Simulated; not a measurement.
Reactions of `[F][In]([F])[Cl]`.

Program: an electronic-structure code. Geometries: PBE0-D4/def2-TZVP. ΔE: electronic, gas phase. CBS: MP2 limit from def2 TZ/QZ plus the TZ coupled-cluster correction, frozen cores. This one scheme is used for every species. DFT in def2-TZVPP. B3LYP here is the variant with VWN-RPA as its local correlation; programs differ in this. def2 core potentials past Kr. For Ge, I, In, Li, Sc, Se outer-core shells are correlated without core-valence functions, which leaves a few kJ/mol of doubt a bond. Scalar relativity is left out up to krypton. Each species was taken in one conformer, which may not be the lowest.

| reaction | CCSD(T)/CBS(def2) (kJ/mol) |
| --- | --- |
| `[F][In]([F])[Cl]` + `C#C[SiH2]CC` → `C[CH2][In]([F])[Cl]` + `C#C[SiH2]F` | ? |
| `[F][In]([F])[Cl]` + ethanol → `CC[O][In]([F])[F]` + HCl | ? |
| `[F][In]([F])[Cl]` + H₂ → `[F][InH][F]` + HCl | 68 |
| `[F][In]([F])[Cl]` + `C=C[Si@@H](O)[Si@@H](O)F` → `C=[CH][In]([F])[F]` + `O[Si@H](Cl)[Si@@H](O)F` | -8 |
| `[F][In]([F])[Cl]` + `[F][Sc]([Cl])[O][SiH3]` → `[F][In]([Cl])[O][SiH3]` + `[F][Sc]([F])[Cl]` | -12 |
| `[F][In]([F])[Cl]` + `[CH3][Al]([SH])[Cl]` → `[CH3][In]([F])[Cl]` + `[F][Al]([SH])[Cl]` | -136 |
| `[F][In]([F])[Cl]` + HI → `[F][In]([F])[I]` + HCl | -43 |
| `[F][In]([F])[Cl]` + `NB(F)[SeH]` → `[F][In]([Cl])[SeH]` + `NB(F)F` | -163 |
| `[F][In]([F])[Cl]` + `[Li-]1[O]C=CC=[O+]1` → `[F][In-]1([Cl])[O]C=CC=[O+]1` + `[Li][F]` | -17 |
| `[F][In]([F])[Cl]` + GeH₄ → `[F][In]([Cl])[GeH3]` + H–F | ? |

Fill in the missing values. (Estimate.)

The program gave: `[F][In]([F])[Cl]` + `C#C[SiH2]CC` → `C[CH2][In]([F])[Cl]` + `C#C[SiH2]F`: -94.7 kJ/mol; `[F][In]([F])[Cl]` + ethanol → `CC[O][In]([F])[F]` + HCl: +78.2 kJ/mol; `[F][In]([F])[Cl]` + GeH₄ → `[F][In]([Cl])[GeH3]` + H–F: -39.4 kJ/mol.

Largest T1 diagnostic: 0.018, for `[Li-]1[O]C=CC=[O+]1`.

Wall-clock times of runs on species here (2 to 14 atoms): PBE0-D4/def2-TZVPP single point (29 runs), 0.05 to 5.5 s each on 2 to 4 threads, plus one NVIDIA H100 GPU for 2 of the runs; PBE0-D4/def2-TZVP vibrational analysis (27 runs), 0.15 s to 4.4 min each on 2 to 4 threads, plus one NVIDIA H100 GPU for 2 of the runs. They ran on various AMD EPYC, Arm Neoverse and Intel Xeon processors (where recorded). Some hosts and some GPUs were shared, and the program was a development build.
